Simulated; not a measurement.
The numbers below are computed, except where a source is named.
Task: The mean radii <r> (bohr) of the occupied orbitals of an atom or ion are listed with their occupations. Code: a radial shooting solver on a logarithmic mesh with Libxc functionals. Model: Dirac Kohn-Sham, PBEsol, spin-unpolarised, spherical densities, finite nucleus; Fermi nuclear charge, rms radius of each element as measured or else 0.836 A^(1/3) + 0.57 fm.

orbital  occ.      <r>
1s1/2       2  0.01481
2s1/2       2  0.06150
2p1/2       2  0.05012
2p3/2       4  0.05967
3s1/2       2   0.1599
3p1/2       2   0.1506
3p3/2       4   0.1679
3d3/2       4   0.1453
3d5/2       6   0.1505
4s1/2       2   0.3502
4p1/2       2   0.3496
4p3/2       4   0.3851
4d3/2       4   0.3851
4d5/2       6   0.3961
4f5/2       6   0.3945
4f7/2       8   0.4002
5s1/2       2   0.7507
5p1/2       2   0.7891
5p3/2       4   0.8720
5d3/2       4    1.017
5d5/2       6    1.050
6s1/2       2    1.766
6p1/2       2    2.054
6p3/2       4    2.352
7s1/2       1    5.493

Name the element and its charge. Open shells, if any, fill j = l - 1/2 first.

Result: Z = 87, francium, charge 0: Fr in [Rn] 7s1. The 1s radius gives Z: for a bare nucleus <r> = (2 gamma + 1)/(2Z) with gamma = sqrt(1 - (Z/c)^2), 0.01463 bohr for Z = 87, and screening makes it slightly larger (0.01481 here). The occupations add up to 87, and the charge is Z minus that.

Timing: the calculation behind this took 0.24 s of wall time on one thread (processor not recorded).
